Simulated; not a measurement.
All-electron atom: Te+ in [Kr] 4d10 5s2 5p3. All-electron calculation, scalar-relativistic Kohn-Sham, AM05, spin-unpolarised, spherical densities, finite nucleus; Fermi nuclear charge, rms radius 4.7423 fm. Program: a radial shooting solver on a logarithmic mesh with Libxc functionals.

Local quantities along the radius. ELF = 1/(1 + alpha^2) is the electron localisation function; alpha = (tau - tau_W)/tau_unif compares the Pauli kinetic energy density with that of the uniform gas; s = |grad rho|/(2 (3 pi^2)^(1/3) rho^(4/3)) is the reduced gradient; 4 pi r^2 rho is in e/bohr. tau is taken from the large components.

r (bohr)	ELF	alpha	s	4 pi r^2 rho
0.001713	0.999	0.02393	0.6212	4.557
0.001979	0.999	0.02449	0.5931	5.786
0.002285	0.999	0.02527	0.5699	7.315
0.002639	0.999	0.02633	0.5511	9.203
0.003024	0.999	0.02764	0.5371	11.37
0.003492	0.999	0.02942	0.5260	14.14
0.004033	0.999	0.03173	0.5186	17.44
0.004658	0.999	0.03471	0.5147	21.33
0.005379	0.999	0.03859	0.5144	25.83
0.006212	0.998	0.04369	0.5176	30.92
0.007175	0.997	0.05047	0.5244	36.53
0.008286	0.996	0.05967	0.5352	42.50
0.009569	0.995	0.07239	0.5502	48.60
0.01105	0.992	0.09040	0.5696	54.49
0.01276	0.987	0.1165	0.5936	59.75
0.01474	0.976	0.1555	0.6221	63.92
0.01702	0.956	0.2150	0.6543	66.56
0.01966	0.914	0.3075	0.6876	67.40
0.0227	0.831	0.4515	0.7162	66.43
0.02622	0.691	0.6681	0.7290	64.05
0.03004	0.529	0.9439	0.7112	61.30
0.03469	0.387	1.258	0.6443	59.02
0.04007	0.321	1.454	0.5292	58.71
0.04627	0.338	1.399	0.4011	61.39
0.05344	0.432	1.146	0.3109	67.19
0.06172	0.571	0.8665	0.2823	74.98
0.07127	0.690	0.6708	0.3062	82.41
0.08231	0.749	0.5794	0.3626	86.63
0.09506	0.740	0.5921	0.4337	85.55
0.1098	0.652	0.7301	0.4989	79.18
0.1268	0.488	1.023	0.5214	70.20
0.1464	0.347	1.371	0.4547	63.00
0.1691	0.330	1.426	0.3174	61.23
0.1953	0.448	1.110	0.2238	65.14
0.2255	0.624	0.7756	0.2336	70.76
0.2605	0.739	0.5942	0.3177	72.05
0.2984	0.764	0.5561	0.4372	65.68
0.3447	0.685	0.6778	0.5893	51.93
0.398	0.443	1.122	0.7110	36.59
0.4597	0.214	1.915	0.6258	26.06
0.5309	0.228	1.840	0.3202	22.96
0.6131	0.486	1.028	0.1910	24.79
0.7081	0.715	0.6318	0.2641	26.66
0.8177	0.767	0.5512	0.4001	25.22
0.9444	0.716	0.6299	0.5527	20.48
1.091	0.577	0.8554	0.7050	14.57
1.26	0.393	1.244	0.8150	9.595
1.455	0.278	1.613	0.8176	6.387
1.68	0.295	1.546	0.7357	4.639
1.94	0.440	1.127	0.7053	3.638
2.241	0.612	0.7967	0.7976	2.839
2.588	0.684	0.6791	1.009	2.044
2.965	0.650	0.7337	1.326	1.337
3.424	0.514	0.9717	1.837	0.7393
3.954	0.308	1.498	2.649	0.3475
4.567	0.128	2.612	4.009	0.1369
5.274	0.036	5.140	6.444	0.04433
6.091	0.007	11.56	11.13	0.01150
7.034	0.001	30.50	20.93	0.002312
8.124	0.000	97.31	43.41	0.0003463

On this mesh the ELF has minima near r = 0.040, 0.17, 0.46, 1.5 bohr, which separate the shells, and maxima near 0.0011 (1.00), 0.082 (0.75), 0.30 (0.76), 0.82 (0.77), 2.6 (0.68).

Self-consistent cycle (total energy in hartree, residual of the potential): 1: -6787.311602, 4e+00; 2: -6788.242340, 2e+00; 3: -6788.508782, 4e-01; 4: -6788.520732, 5e-02; 5: -6788.521065, 1e-02; 6: -6788.521301, 2e-03; 7: -6788.521276, 6e-04; 8: -6788.521276, 2e-04; 9: -6788.521276, 2e-05; 10: -6788.521276, 1e-05; 11: -6788.521276, 3e-06; 12: -6788.521276, 1e-08; 13: -6788.521276, 4e-09.

Run time: the calculation behind this took 0.15 s of wall time on one thread (processor not recorded).
